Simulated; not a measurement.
Reactions of CH5F3Si2 (`C[SiH](F)[SiH](F)F`).

Computed with an electronic-structure code on PBE0-D4/def2-TZVP structures; ΔE is electronic, products minus reactants. CCSD(T)/CBS adds triple-zeta CCSD(T) − MP2 to the extrapolated MP2 energy (def2 sets, frozen cores). This one scheme is used for every species. Functionals use def2-TZVPP. Elements past krypton have def2 core potentials. For Br, Ge, Se, Sn outer-core shells are correlated without core-valence functions, which leaves a few kJ/mol of doubt a bond. Scalar relativity is left out up to krypton. Each species was taken in one conformer, which may not be the lowest.

```csv
reaction,ωB97X-V (kJ/mol),B2PLYP (kJ/mol),CCSD(T)/CBS(def2) (kJ/mol)
`C[SiH](F)[SiH](F)F` + `C[O][SnH2][SeH]` → `C[O][SnH2][Se]C` + `F[SiH2][SiH](F)F`,62,60,60
`C[SiH](F)[SiH](F)F` → `F[Si]F` + `C[SiH2]F`,127,107,117
`C[SiH](F)[SiH](F)F` + `[CH3][AlH][OH]` → `[CH3][AlH][O][SiH](F)F` + `C[SiH2]F`,-171,-181,-179
`C[SiH](F)[SiH](F)F` + H₂ → `F[SiH2][SiH](F)F` + CH₄,-17,-22,-16
`C[SiH](F)[SiH](F)F` + H–F → `F[SiH](F)[SiH](F)F` + CH₄,-142,-149,-138
`C[SiH](F)[SiH](F)F` → `C[SiH2][Si](F)(F)F`,-36,-37,-38
`C[SiH](F)[SiH](F)F` + `[NH2][GeH3]` → `F[SiH](F)[NH][GeH3]` + `C[SiH2]F`,-111,-117,-118
`C[SiH](F)[SiH](F)F` + HBr → `C[SiH](F)Br` + `F[SiH2]F`,-125,-131,-132
`C[SiH](F)[SiH](F)F` + `N[SiH](O)O` → `C[SiH](F)N[SiH](O)O` + `F[SiH2]F`,-103,-107,-109
`C[SiH](F)[SiH](F)F` + H₂ → `C[SiH](F)[SiH2]F` + H–F,128,130,126
```

Largest T1 diagnostic: 0.015, for `F[Si]F`.

Wall-clock times of runs on species here (2 to 15 atoms): PBE0-D4/def2-TZVPP single point (21 runs), 0.05 to 8 s each on 2 to 4 threads, plus one NVIDIA H100 GPU for 2 of the runs; PBE0-D4/def2-TZVP vibrational analysis (15 runs), 0.15 s to 7.6 min each on 2 to 4 threads. They ran on various AMD EPYC, Arm Neoverse and Intel Xeon processors (where recorded). Some hosts and some GPUs were shared, so the times are rough. The program was a development build.
